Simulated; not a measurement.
P2+, configuration [Ne] 3s2 3p1. All-electron calculation, Dirac Kohn-Sham, BLYP, spin-unpolarised, spherical densities, finite nucleus; open shells are shared between the two j in proportion to 2j + 1; Fermi nuclear charge, rms radius 3.1889 fm. Program: a radial shooting solver on a logarithmic mesh with Libxc functionals.

Radial electron density D(r) = 4 pi r^2 rho(r):

r (bohr)  D(r) (e/bohr)
0.007147          1.172
0.009159          1.806
0.01183           2.772
0.01516           4.107
0.01958           5.985
0.0251            8.311
0.03242           11.12
0.04188           13.97
0.05366           16.18
0.06932           17.13
0.08883           16.27
0.1147            13.90
0.147             11.55
0.1899            10.91
0.2434            12.68
0.3144            15.29
0.4062            15.70
0.5205            12.60
0.6723            7.475
0.8616            3.618
1.113             2.161
1.426             2.085
1.842             1.770
2.361            0.9931
3.05             0.3283
3.939           0.05999
5.048          0.005767
6.521         0.0002168

D(r) has 3 maxima, at r = 0.0699, 0.369, 1.41 bohr, and minima at 0.178, 1.26 bohr, inside which lie 2.19, 10.53 electrons.

Cost: the run behind this took 0.1 s on one thread (processor not recorded).
